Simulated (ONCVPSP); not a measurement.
## Am: ONCV pseudisation with revPBE, scalar-relativistic reference atom.

```json
{
  "Element": "Am (Z = 95)",
  "Generator": "ONCVPSP 4.0.1",
  "Type": "optimised norm-conserving Vanderbilt (ONCV)",
  "Functional": "revPBE",
  "Relativity": "scalar-relativistic",
  "Frozen core": "[Xe] 4f14 5d10",
  "Valence charge": "17",
  "Reference configuration": "5f6.5 6s2 6p6 6d0.5 7s2",
  "Partial waves": "6s+7s: rc 2.10 bohr, ncon 4, nbas 9, qcut 7.2 1/bohr, 2 projectors; 6p: rc 0.65 bohr, ncon 5, nbas 9, qcut 13.5 1/bohr, 2 projectors, debl 2 Ha; 6d: rc 3.05 bohr, ncon 3, nbas 7, qcut 3 1/bohr, 2 projectors, debl 0.4 Ha; 5f: rc 1.20 bohr, ncon 3, nbas 7, qcut 9.8 1/bohr, 2 projectors, debl 3.5 Ha",
  "Local potential": "polynomial inside 0.60 bohr (lpopt 5, dvloc0 0 Ha)",
  "Core correction": "Teter function fitted to the true core (icmod 2), fcfact 0.35"
}
```

All-electron outer shells of the reference configuration (revPBE, scalar-relativistic, ld1.x):

```json
{"shell": "5d", "level (eV)": "-113.35", "outermost node (bohr)": "0.41", "outermost maximum (bohr)": "0.75"}
{"shell": "6s", "level (eV)": "-52.42", "outermost node (bohr)": "0.73", "outermost maximum (bohr)": "1.26"}
{"shell": "6p", "level (eV)": "-24.11", "outermost node (bohr)": "0.83", "outermost maximum (bohr)": "1.52"}
{"shell": "5f", "level (eV)": "-4.22", "outermost node (bohr)": "0.41", "outermost maximum (bohr)": "0.95"}
{"shell": "7s", "level (eV)": "-4.13", "outermost node (bohr)": "1.65", "outermost maximum (bohr)": "3.39"}
{"shell": "6d", "level (eV)": "-1.60", "outermost node (bohr)": "1.00", "outermost maximum (bohr)": "2.36"}
```

Problem. Does the generator finish with these settings?

Solution. No. ONCVPSP 4.0.1 stopped with "ERROR pspot: first pseudo wave function has node, program will stop": the optimised pseudo-wave of the first projector has a node, so the radial equation cannot be inverted for a potential. The 6p radius of 0.65 bohr lies inside the outermost node of the all-electron wave at 0.83 bohr. It happened in the s channel.

Time and hardware: the ONCVPSP run behind this lasted 0.39 s of wall time on one thread (processor not recorded).
